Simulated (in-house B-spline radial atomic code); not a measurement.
Radial electron density of Ac6+, [Xe] 4f14 5d10 6s2 6p3. Method: scalar-relativistic (X2C) BP86, spin-polarised, spherical fractional occupations, Fermi nucleus of rms radius 5.66974 fm. Calculated with a B-spline radial code for spherical atoms.

One-electron X2C: radii and densities carry no picture-change correction, so inner-shell <1/r> comes out high (for 1s by about 2 % at Z = 33, 5 % at 54, 10 % at 75, 30 % at 118) and <r> low.

Columns: r (bohr), 4πr²n(r) (electrons per bohr), bar.

```
0.000225    5.225 #
0.000279    6.888 ##
0.000347    9.053 ##
0.000432    11.84 ###
0.000537    15.38 ####
0.000667    19.85 #####
0.000829    25.47 ######
 0.00103    32.45 ########
 0.00128    40.98 ##########
 0.00159     51.2 #############
 0.00198     63.3 ################
 0.00246    76.82 ####################
 0.00306    91.46 #######################
  0.0038    106.1 ###########################
 0.00473    119.6 ##############################
 0.00588    129.8 #################################
  0.0073    134.9 ##################################
 0.00908    133.7 ##################################
  0.0113    126.6 ################################
   0.014    117.3 ##############################
  0.0174    111.4 ############################
  0.0217    116.1 ##############################
  0.0269    133.5 ##################################
  0.0335    157.7 ########################################
  0.0416    172.7 ############################################
  0.0518    166.3 ##########################################
  0.0643    145.4 #####################################
    0.08    135.5 ###################################
  0.0994    150.6 ######################################
   0.124    165.1 ##########################################
   0.154    144.2 #####################################
   0.191    107.1 ###########################
   0.237    100.3 ##########################
   0.295    115.8 ##############################
   0.367    103.5 ##########################
   0.456    65.56 #################
   0.567    41.06 ##########
   0.704    34.73 #########
   0.876    27.43 #######
    1.09    16.77 ####
    1.35     9.59 ##
    1.68    5.593 #
    2.09    2.657 #
     2.6    0.784 
    3.23   0.1231 
    4.02 0.008859 
    4.99 0.0002688 
    6.21 2.314e-06
```

On this grid the curve has 4 maxima, near 0.0073, 0.0416, 0.124, 0.295 bohr.

The 6s up radial function P(r) = rR(r), positive near the nucleus:

| r (bohr) | P |
| --- | --- |
| 0.000225 | 0.03471 |
| 0.000347 | 0.04563 |
| 0.000537 | 0.05935 |
| 0.000829 | 0.07608 |
| 0.00128 | 0.09582 |
| 0.00198 | 0.1175 |
| 0.00306 | 0.1376 |
| 0.00473 | 0.1488 |
| 0.0073 | 0.1378 |
| 0.0113 | 0.08644 |
| 0.0174 | -0.0156 |
| 0.0269 | -0.1438 |
| 0.0416 | -0.192 |
| 0.0643 | -0.02484 |
| 0.0994 | 0.2455 |
| 0.154 | 0.1192 |
| 0.237 | -0.3441 |
| 0.367 | -0.06139 |
| 0.567 | 0.5553 |
| 0.876 | -0.1301 |
| 1.35 | -0.9757 |
| 2.09 | -0.5996 |
| 3.23 | -0.08869 |
| 4.99 | -0.002168 |

The calculation behind this took 0.36 s of wall time on one thread (processor not recorded).
